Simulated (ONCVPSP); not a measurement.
## Building the ONCV potential for gadolinium (Gd) (LDA (Perdew-Zunger), scalar-relativistic).

| Quantity | Value |
| --- | --- |
| Element | gadolinium (Gd) |
| Generator | ONCVPSP 4.0.1 |
| Type | optimised norm-conserving Vanderbilt (ONCV) |
| Functional | LDA (Perdew-Zunger) |
| Relativity | scalar-relativistic |
| Frozen core | [Kr] 4d10 |
| Valence charge | 18 |
| Reference configuration | 4f7 5s2 5p6 5d1 6s2 |
| Partial waves | 5s+6s: rc 2.20 bohr, ncon 4, nbas 7, qcut 5.2 1/bohr, 2 projectors; 5p: rc 1.45 bohr, ncon 3, nbas 6, qcut 5.1 1/bohr, 1 projector; 5d: rc 0.70 bohr, ncon 3, nbas 7, qcut 16.4 1/bohr, 2 projectors, debl 3.9 Ha; 4f: rc 0.70 bohr, ncon 3, nbas 8, qcut 28.5 1/bohr, local |
| Local potential | the f channel |
| Core correction | polynomial model core, fcfact 0.55 |

All-electron outer shells of the reference configuration (LDA (Perdew-Zunger), scalar-relativistic, ld1.x):

```json
{"shell": "4d", "level (eV)": "-147.57", "outermost node (bohr)": "0.27", "outermost maximum (bohr)": "0.56"}
{"shell": "5s", "level (eV)": "-49.86", "outermost node (bohr)": "0.65", "outermost maximum (bohr)": "1.20"}
{"shell": "5p", "level (eV)": "-27.36", "outermost node (bohr)": "0.70", "outermost maximum (bohr)": "1.35"}
{"shell": "4f", "level (eV)": "-8.90", "outermost node (bohr)": "–", "outermost maximum (bohr)": "0.56"}
{"shell": "6s", "level (eV)": "-4.27", "outermost node (bohr)": "1.60", "outermost maximum (bohr)": "3.33"}
{"shell": "5d", "level (eV)": "-2.69", "outermost node (bohr)": "0.79", "outermost maximum (bohr)": "1.97"}
```

Task: Does this generation succeed?

Result: No. ONCVPSP 4.0.1 stopped with "oncvpsp: lschvkbb ERROR 3 2 100": the bound-state solver with the separable projectors failed. The 5d radius of 0.70 bohr lies inside the outermost node of the all-electron wave at 0.79 bohr.

The ONCVPSP run behind this lasted 2 s of wall time on one thread (processor not recorded).
